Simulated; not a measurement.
Reactions of Cl3FHf (`[F][Hf]([Cl])([Cl])[Cl]`).

Calculated with an electronic-structure code (gas phase, PBE0-D4/def2-TZVP geometries, no zero-point term in ΔE). CCSD(T)/CBS adds triple-zeta CCSD(T) − MP2 to the extrapolated MP2 energy (def2 sets, frozen cores). This one scheme is used for every species. DFT in def2-TZVPP. Elements past krypton have def2 core potentials. For Br, Ga, Ge, Hf, Se outer-core shells are correlated without core-valence functions, which leaves a few kJ/mol of doubt a bond. Scalar relativity is left out up to krypton. One conformer a species, not always the lowest.

```tsv
reaction	B2PLYP (kcal/mol)	MP2/CBS(def2) (kcal/mol)	ωB97M-V (kcal/mol)	CCSD(T)/CBS(def2) (kcal/mol)
`[F][Hf]([Cl])([Cl])[Cl]` + `[NH2][AlH][CH2][SiH3]` → `[NH2][Hf]([F])([Cl])[Cl]` + `[SiH3][CH2][AlH][Cl]`	3.3	3.1	2.9	3.0
`[F][Hf]([Cl])([Cl])[Cl]` + H₂Se → `[Cl][Hf]([Cl])([Cl])[SeH]` + H–F	20.5	14.0	21.1	16.9
`[F][Hf]([Cl])([Cl])[Cl]` + `C[N](C)[Ga]([Br])[Br]` → `C[N](C)[Hf]([F])([Cl])[Cl]` + `[Cl][Ga]([Br])[Br]`	3.0	4.5	2.9	4.4
`[F][Hf]([Cl])([Cl])[Cl]` + NH₃ → `[NH2][Hf]([Cl])([Cl])[Cl]` + H–F	26.1	22.7	25.9	23.7
`[F][Hf]([Cl])([Cl])[Cl]` + `[OH][GeH]([Cl])[CH2]Cl` → `[OH][Hf]([F])([Cl])[Cl]` + `Cl[CH2][GeH]([Cl])[Cl]`	-3.4	-3.8	-4.5	-3.5
`[F][Hf]([Cl])([Cl])[Cl]` + `C[Se]CC=N` → `C[Se][Hf]([Cl])([Cl])[Cl]` + `N=CCF`	31.1	31.1	31.6	30.7
`[F][Hf]([Cl])([Cl])[Cl]` + `CCCOCC` → `[CH3][Hf]([Cl])([Cl])[Cl]` + `CCCOCF`	53.8	54.5	52.9	53.3
```

Largest T1 diagnostic: 0.015, for `[OH][Hf]([F])([Cl])[Cl]`.

Wall times of runs on species here (2 to 18 atoms): PBE0-D4/def2-TZVPP single point (21 runs), 0.15 to 67 s each on 2 to 4 threads, plus one NVIDIA H100 GPU for 4 of the runs; PBE0-D4/def2-TZVP vibrational analysis (16 runs), 1.2 s to 5.2 min each on 2 to 4 threads, plus one NVIDIA H100 GPU for 3 of the runs. They ran on various AMD EPYC, Arm Neoverse and Intel Xeon processors (where recorded). Some hosts and some GPUs were shared, so the times are rough. The program was a development build.
